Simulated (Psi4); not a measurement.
C2H6N (SMILES C=[NH+]C), charge +1, singlet, geometry from GFN2-xTB; R2SCAN/3-21G (Psi4).

Psi4 was given this input:
```
memory 2 GB

molecule mol {
1 1
C     1.196705    0.198002   -0.255143
N     0.156203   -0.258830    0.298603
C    -1.192818    0.058660   -0.044181
H     1.119568    0.903369   -1.075976
H     2.185864   -0.098450    0.070416
H     0.247177   -0.924346    1.072692
H    -1.704677    0.478110    0.825336
H    -1.236808    0.767256   -0.869450
H    -1.727870   -0.854098   -0.317293
symmetry c1
}

set {
  basis 3-21g
  reference rks
}

energy('r2scan')
print_variables()
```

The log (banner, timings and long lists left out):

```
   => Loading Basis Set <=

    Name: 3-21G
    Role: ORBITAL
    Keyword: BASIS

         ---------------------------------------------------------
                                   SCF
               by Justin Turney, Rob Parrish, Andy Simmonett
                          and Daniel G. A. Smith
                              RKS Reference
         ---------------------------------------------------------

  ==> Geometry <==

    Molecular point group: c1
    Full point group: C1

    Geometry (in Angstrom), charge = 1, multiplicity = 1:

       Center              X                  Y                   Z               Mass
    ------------   -----------------  -----------------  -----------------  -----------------
         C            1.171540845940     0.204142824776    -0.261792126781    12.000000000000
         N            0.131038845940    -0.252689175224     0.291953873219    14.003074004430
         C           -1.217982154060     0.064800824776    -0.050830126781    12.000000000000
         H            1.094403845940     0.909509824776    -1.082625126781     1.007825032230
         H            2.160699845940    -0.092309175224     0.063766873219     1.007825032230
         H            0.222012845940    -0.918205175224     1.066042873219     1.007825032230
         H           -1.729841154060     0.484250824776     0.818686873219     1.007825032230
         H           -1.261972154060     0.773396824776    -0.876099126781     1.007825032230
         H           -1.753034154060    -0.847957175224    -0.323942126781     1.007825032230

  Running in c1 symmetry.

  Rotational constants: A =      1.63087  B =      0.33688  C =      0.29434 [cm^-1]
  Rotational constants: A =  48892.27871  B =  10099.29274  C =   8824.09976 [MHz]
  Nuclear repulsion =   79.938893702635340

  Charge       = 1
  Multiplicity = 1
  Electrons    = 24
  Nalpha       = 12
  Nbeta        = 12

  ==> Algorithm <==

  SCF Algorithm Type is DF.
  DIIS enabled.
  MOM disabled.
  Fractional occupation disabled.
  Guess Type is SAD.
  Energy threshold   = 1.00e-06
  Density threshold  = 1.00e-06
  Integral threshold = 1.00e-12

  ==> Primary Basis <==

  Basis Set: 3-21G
    Blend: 3-21G
    Number of shells: 27
    Number of basis functions: 39
    Number of Cartesian functions: 39
    Spherical Harmonics?: false
    Max angular momentum: 1

  ==> DFT Potential <==

   => LibXC <=

    Version 7.1.2
[...]
   @DF-RKS iter   3:  -133.47405927805789   -7.60657e-02   1.73689e-03 ADIIS/DIIS
   @DF-RKS iter   4:  -133.47589952410527   -1.84025e-03   9.08019e-04 ADIIS/DIIS
   @DF-RKS iter   5:  -133.47648674197697   -5.87218e-04   7.52999e-05 DIIS
   @DF-RKS iter   6:  -133.47648997145649   -3.22948e-06   3.30387e-05 DIIS
   @DF-RKS iter   7:  -133.47649083385352   -8.62397e-07   2.72445e-06 DIIS
   @DF-RKS iter   8:  -133.47649084060160   -6.74808e-09   3.07665e-07 DIIS
  Energy and wave function converged.

  ==> Post-Iterations <==

   Electrons on quadrature grid:
      Ntotal   =   23.9999823613 ; deviation = -1.764e-05

    Orbital Energies [Eh]
    ---------------------

    Doubly Occupied:

[...]
    Virtual:

[...]
    Final Occupation by Irrep:
              A
    DOCC [    12 ]
    NA   [    12 ]
    NB   [    12 ]

  @DF-RKS Final Energy:  -133.47649084060160

   => Energetics <=

    Nuclear Repulsion Energy =             79.9388937026353403
    One-Electron Energy =                -330.1330165249918878
    Two-Electron Energy =                 136.2469094313218818
    DFT Exchange-Correlation Energy =     -19.5292774495669264
    Empirical Dispersion Energy =           0.0000000000000000
    VV10 Nonlocal Energy =                  0.0000000000000000
    Total Energy =                       -133.4764908406015991

Computation Completed

Properties will be evaluated at   0.000000,   0.000000,   0.000000 [a0]

Properties computed using the SCF density matrix

 Multipole Moments:

 ------------------------------------------------------------------------------------
     Multipole            Electronic (a.u.)      Nuclear  (a.u.)        Total (a.u.)
 ------------------------------------------------------------------------------------

 L = 1.  Multiply by 2.5417464519 to convert [e a0] to [Debye]
 Dipole X            :          1.6093632           -1.1888397            0.4205236
 Dipole Y            :         -0.4289052            0.2901176           -0.1387876
 Dipole Z            :          0.4674011           -0.3141219            0.1532791
 Magnitude           :                                                    0.4686113

 ------------------------------------------------------------------------------------

  Variable Map:
  ----------------------------------------------------------------------------
[...]
  Array Variable Map:
  ----------------------------------------------------------------------------
[...]
[...]
```
